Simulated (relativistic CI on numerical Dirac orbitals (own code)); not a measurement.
Rn LXXIII: sensitivity of the levels to the model

Base calculation: Dirac-Coulomb-Breit CI, orbitals from a KLI potential per configuration, a model potential for QED, unscaled Slater integrals.

CI space (outside the closed core [Ne]): 3s2.3p2, 3s2.3p.3d, 3s.3p3, 3s2.3d2, 3p4, 3s.3p2.3d, 3p2.3d2, 3s.3p.3d2, 3p3.3d, 3s2.3d.4s, 3s2.3d.4p, 3s2.3p.4s, 3s.3p.3d.4s, 3p3.4s, 3s.3p.3d.4p, 3s2.3p.4p, 3p3.4p, 3s2.3p.4d, 3p2.3d.4s, 3s2.3p.4f, 3s.3p2.4s, 3p2.3d.4p, 3s.3p2.4p, 3s.3p2.4d, 3s.3p2.4f, 3s2.4s2, 3s2.3p.5s, 3s2.4s.4p, 3s2.3p.5p, 3s2.3p.5d, 3s2.3p.5f, 3s2.3p.5g, 3s2.4p2, 3s.3p.4s2, 3s.3p.4s.4p, 3s.3p2.5s. Levels of other configurations are missing.

Variants: (1) one mean potential for all configurations. Shifts of the energy above 3s2.3p2 3P_0, in eV, for the lowest level and the first level of each name with at least 55 % of one term (blank where a level changes its place among those of its configuration and J or its character, or is not in the variant):

```
          Level     Base   Δ(1)
   3s2.3p2 3P_0     0.00   0.00
   3s2.3p2 3P_1   732.12  +0.01
   3s2.3p2 1D_2   743.04  +0.01
3s2.3p.3d 3F°_2   998.17  -0.27
   3s2.3p2 3P_2  1484.38  +0.02
   3s2.3p2 1S_0  1509.18  +0.02
   3s.3p3 3D°_3  1692.24  +0.19
   3s.3p3 3P°_0  1704.25  +0.13
3s2.3p.3d 3P°_0  1786.85  -0.19
3s2.3p.3d 3F°_4  1909.47  -0.27
 3s.3p2.3d 5D_0  1925.09  -0.02
3s2.3p.3d 3D°_3  1947.82  -0.26
3s2.3p.3d 1P°_1  1961.36  -0.26
 3s.3p2.3d 3G_5  2115.96  -0.05
```

At this charge energies of transitions that change n are usually good to better than 1 %, and those within a shell (Δn = 0) to a few per cent.

Ionisation energy from the two ground configurations alone: base 9606.96 eV. The NIST ASD value (theoretical) is 9610 eV.

LS names give the leading component of a level, which can be under half, so a name can repeat, a term be missing and a line seem to break the LS rules.

Of two timed runs behind this, the shorter took 2.4 s of wall time and the longer 3 s, on one thread (processor not recorded).
